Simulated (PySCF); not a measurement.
## EPR parameters of C6H11S

Compound: C6H11S (doublet state).
Z-matrix (Å and degrees, GFN2-xTB geometry), rows numbered from 1:
```
C 
C   1  1.4741
C   2  1.5438  1  110.53
C   2  1.5420  1  111.19  3  -120.82
C   4  1.5053  2  110.34  1   -63.37
C   5  1.4816  4  120.19  2   -86.59
S   6  1.8014  5   65.96  4  -109.22
H   1  1.0732  2  119.74  3    72.52
H   1  1.0715  2  121.25  3   -98.38
H   2  1.0955  1  109.63  3   118.94
H   3  1.0867  2  110.05  1    58.64
H   3  1.0869  2  110.10  1   -61.09
H   3  1.0874  2  110.33  1   178.74
H   4  1.0920  2  109.29  1    57.23
H   4  1.0919  2  109.91  1   175.76
H   5  1.0864  4  114.08  2    59.96
H   6  1.0818  5  119.34  7  -106.41
H   6  1.0823  5  118.30  7   106.08
```

The hyperfine couplings belong to this conformer and change with its torsions.

As a line formula: `[CH2][C@H](C)C[C@@H]1CS1` [radical].

Method: UKS B3LYP, pcH-1 on C H S, non-relativistic, mean-field spin-orbit, GIAO (PySCF 2.14.0). Isolated species at its GFN2-xTB geometry (one conformer only). Couplings are sensitive to structure, and on GFN2-xTB geometries they can be far from those on DFT ones. No stability test was run, so a lower SCF solution isn't excluded.

| Property | Result |
| --- | --- |
| g1, g2, g3 | 2.00206, 2.00270, 2.00357 |
| g_iso | 2.00278 |
| Form of g | rhombic: the two nearest values differ by 42 % of g3 − g1 |
| ⟨S²⟩ | 0.7536 (exact 0.7500) |
| HOMO–LUMO gap, α and β orbitals | 5.98, 4.31 eV |
| Basis functions | 295 |

Hyperfine couplings atom by atom, in MHz; T1 to T3 are the principal values of the dipolar part; ρ(0) is the spin density at the nucleus:

```
atom  isotope  a_iso  of which spin–orbit     T1     T2     T3  Mulliken spin population  ρ(0) (bohr⁻³)
  C1      13C   92.4                 -0.1  -81.0  -80.4  161.4                      1.08         0.0822
  C2      13C  -30.6                  0.0   -2.3    0.3    2.1                     -0.08        -0.0272
  C3      13C   85.1                  0.0   -5.8   -5.6   11.4                      0.04         0.0757
  C4      13C   23.6                  0.0   -3.5   -2.9    6.4                      0.02         0.0210
  C5      13C    4.6                  0.0   -1.8   -0.1    1.9                      0.00         0.0041
  C6      13C    0.3                  0.0   -0.4   -0.3    0.7                      0.00         0.0002
  S7      33S    0.0                  0.0   -0.8   -0.5    1.2                      0.00         0.0002
  H8       1H  -61.4                  0.0  -39.1   -0.2   39.3                     -0.04        -0.0137
  H9       1H  -63.2                  0.0  -39.4    0.2   39.3                     -0.05        -0.0141
 H10       1H   13.0                  0.0   -5.4   -4.1    9.5                      0.01         0.0029
 H11       1H   -2.8                  0.0   -6.0   -2.2    8.2                      0.00        -0.0006
 H12       1H   -3.5                  0.0   -5.3   -2.4    7.7                      0.00        -0.0008
 H13       1H   22.8                  0.0   -3.5   -1.7    5.3                      0.01         0.0051
 H14       1H   -2.1                  0.0   -3.5   -2.7    6.2                      0.00        -0.0005
 H15       1H    2.6                  0.0   -2.7   -1.4    4.1                      0.00         0.0006
 H16       1H    2.5                  0.0   -6.0   -2.9    8.9                      0.00         0.0006
 H17       1H   -0.1                  0.0   -1.0   -0.9    1.9                      0.00         0.0000
 H18       1H   -0.1                  0.0   -1.0   -0.9    1.8                      0.00         0.0000
```

Largest spin populations (Mulliken): C1 (+1.08) and C2 (-0.08). No atom but C1 exceeds +0.15. The positive populations add up to 1.17 and the negative ones to -0.17, together 2S = 1. The angles at C1 add up to 359.4°, so it is planar; its axial dipolar tensor and the negative couplings of its protons fit spin in a p orbital normal to that plane.

Axes: g2 points within 13° of the C1–C2 bond.

Under fast tumbling the dipolar parts average out, and these isotropic splittings remain: 2 × 1H (H8/H9, I = 1/2, 3 lines) with 2.22 mT, 1 × 1H (H10, I = 1/2, 2 lines) with 0.46 mT, 3 × 1H (H11/H12/H13, I = 1/2, 4 lines) with 0.20 mT, 1 × 1H (H15, I = 1/2, 2 lines) with 0.09 mT, 1 × 1H (H16, I = 1/2, 2 lines) with 0.09 mT and 1 × 1H (H14, I = 1/2, 2 lines) with 0.08 mT.

Class means assume fast exchange of nuclei equivalent by connectivity; if that motion is slow, each nucleus keeps its own coupling. The three 1H nuclei of mean +5.5 MHz run from -3.5 to 22.8 MHz in the frozen geometry.

The 13C coupling of C1 (92.4 MHz) shows only in satellite lines or after enrichment, since that isotope makes up about 1.07 % of natural carbon.

β density exceeds α density at some nuclei, such as C2 (-0.0272) and H8/H9 (-0.0139), spin density in bohr⁻³. In a single determinant that takes different orbitals for the two spins, that is spin polarisation.

On one thread of an Arm Neoverse V1, shared host with 32 logical CPUs at a one-minute load of 33, this took 1.8 min wall (with the writing of density and orbital grids) and 0.97 GiB of memory at its peak.
